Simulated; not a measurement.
Species: the rutherfordium ion Rf3+. Configuration: [Rn] 5f14 7s1. All-electron calculation, Dirac Kohn-Sham, PBE, spin-unpolarised, spherical densities, point nucleus. Program: a radial shooting solver on a logarithmic mesh with Libxc functionals.

Spin-orbit splittings of the eigenvalues, e(l+1/2) - e(l-1/2), with zeta = 2 splitting/(2l+1) and mean radii in bohr:

| shell | occ. | splitting (eV) | zeta (eV) | <r> j=l-1/2 | <r> j=l+1/2 |
|---|---|---|---|---|---|
| 2p | 6 | 7211 | 4807 | 0.03659 | 0.04864 |
| 3p | 6 | ? | ? | 0.1129 | 0.1344 |
| 3d | 10 | 317.4 | 126.9 | 0.1151 | 0.1211 |
| 4p | 6 | 473.5 | 315.7 | 0.2574 | 0.2977 |
| 4d | 10 | 81.64 | 32.66 | 0.2904 | 0.3016 |
| 4f | 14 | 23.20 | 6.628 | 0.2827 | 0.2880 |
| 5p | 6 | 126.8 | 84.55 | 0.5390 | 0.6225 |
| 5d | 10 | 18.45 | 7.380 | 0.6733 | 0.7009 |
| 5f | 14 | 3.001 | 0.8573 | 0.9225 | 0.9502 |
| 6p | 6 | 21.01 | 14.01 | 1.251 | 1.504 |

Estimate the 3p splitting.

Answer. 1714 eV (zeta = 1143 eV).

The calculation behind this needed 0.22 s of wall time on one thread (processor not recorded).
